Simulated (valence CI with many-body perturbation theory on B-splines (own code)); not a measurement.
Ra LXXIII in brief

Calculated by relativistic CI+MBPT: six valence electrons over a frozen Dirac-Fock core [Ne], radial functions for each j: 9 s, 9 p, 8 d, 6 f, 3 g, 1 h, with the one-electron correlation potential Σ1 (screened to all orders), the two-electron term Σ2, the three-electron term Σ3, Breit, model QED; selected single and double excitations, second order for the rest, scaled by the run's own slope (own B-spline code, finite nucleus).

The last digits are not significant, and no measured levels were compared; by estimate large intervals hold to a few tenths of a per cent, small ones and those within an open d or f shell to about a per cent. Among the levels kept, up to 1200 cm⁻¹ of a level comes from second order outside the variational space, and about a tenth of that is noise between levels of different J, which matters for small intervals.

Levels are named by their leading jj configuration (3d3/2^4 stands for four electrons in 3d with j = 3/2), which in mixed levels can hold well under half, so a name can repeat and another be missing.

Rates and lifetimes use the calculated energies. Strong lines usually hold to 10 to 20 %, long lifetimes can be off by a factor of two.

**Question.** What is the ground level?

**Answer.** (3s^2 3p1/2^2 3p3/2^2) J=2, composition 67 % 3s2.3p4 3P + 32 % 3s2.3p4 1D, g = 1.319.

**Question.** What are the static dipole polarisabilities of the lowest levels?

**Answer.** (3s^2 3p1/2^2 3p3/2^2) J=2 0.00134; (3s^2 3p1/2^2 3p3/2^2) J=0 0.00133 bohr³, of which the core gives 1.98e-05.

**Question.** How well does LS coupling describe the low levels?

**Answer.** Among the lowest 20 levels the leading LS term, summed over configurations, holds 45 % on average. For single configurations the figures are 45 % in LS and 99 % in jj coupling. Terms mix most in the J = 2 level at 73.889 Ry, where the leading one holds 22 %.

**Question.** What is the ionisation energy?

**Answer.** 9047.5 eV; NIST lists 9040 ± 70 eV (theoretical).

**Question.** Where does the other parity begin?

**Answer.** At (3s^2 3p1/2^2 3p3/2 3d3/2) J=2, 21.628 Ry.

The calculation behind this took 7.6 min (wall time) on one thread of Intel Xeon at 2.3 GHz. The host was shared with other jobs, which can slow a run.
